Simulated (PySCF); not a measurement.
Rf(82+): ionisation energy

Rf(82+) [Ar] 3d4 [3d3/2^4, M_J = 0] → Rf(83+) [Ar] 3d3 [3d3/2^3, M_J = 3/2], as a difference of total energies. All numbers are calculated (PySCF 2.14, the two-component X2C-1e Hamiltonian, in an uncontracted even-tempered set (14 s from 35 bohr⁻², ratio 2.8; 13 p from 45 bohr⁻², ratio 2.8; 8 d from 45 bohr⁻², ratio 2.8; 3 f from 140 bohr⁻², ratio 3)). Correlated levels: [Ne] frozen; the 68 highest virtual spinors dropped. "Screened" scales the spin-orbit matrix elements by Boettger's factors to mimic the two-electron term; Breit and QED terms are absent.

```tsv
method	ionisation energy (eV)
GHF (spin-free)	11567.1
GMP2 (spin-free)	11567.3
GHF (screened spin-orbit)	11766.2
GMP2 (screened spin-orbit)	11767.2
```

Breit and QED terms and the two-electron picture change are absent.

The spin-free rows relax to the high-spin LS determinant and lack the spin-orbit shift.

The labels give the starting determinants; with spin-orbit coupling the two ends relaxed to ⟨J²⟩ = 0.00, ⟨L²⟩ = 2.70, ⟨S²⟩ = 2.70 and ⟨J²⟩ = 3.75, ⟨L²⟩ = 7.60, ⟨S²⟩ = 2.27.

For comparison: 11750 ± 170 eV (theoretical estimate listed by NIST; NIST Atomic Spectra Database, ionization energies).
